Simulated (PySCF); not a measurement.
Ligand exchange on a metal centre used in film growth or etching (Mo Cl-NH2). All species are isolated molecules in the gas phase. One relaxed conformer stands for each flexible species; it need not be the lowest.

The LUMO from two functionals at the same geometries (TPSS-D3(BJ)/def2-SVP), both in PySCF: PBE-D3(BJ)/def2-TZVP and B3LYP-D3(BJ)/def2-TZVP. B3LYP has the VWN-RPA correlation part, as in Gaussian. 

| species | PBE-D3(BJ)/def2-TZVP (eV) | B3LYP-D3(BJ)/def2-TZVP (eV) |
|---|---|---|
| 0 of 6 Cl replaced by NH2 | -6.29 | -6.08 |
| 2 of 6 Cl replaced by NH2 | -5.27 | -4.90 |
| 3 of 6 Cl replaced by NH2 ([Mo(Cl)3(NH2)3]) | -4.51 | -4.17 |
| 4 of 6 Cl replaced by NH2 | -3.95 | -3.56 |
| 5 of 6 Cl replaced by NH2 ([Mo(Cl)(NH2)5]) | -3.27 | -2.86 |
| 6 of 6 Cl replaced by NH2 ([Mo(NH2)6]) | -2.45 | -2.05 |

Over these rows, drawn at random from the members with no instability flagged (it was tested for open shells, ions and some series alone), PBE minus B3LYP-D3(BJ): mean -0.35 eV, from -0.41 eV to -0.20 eV.
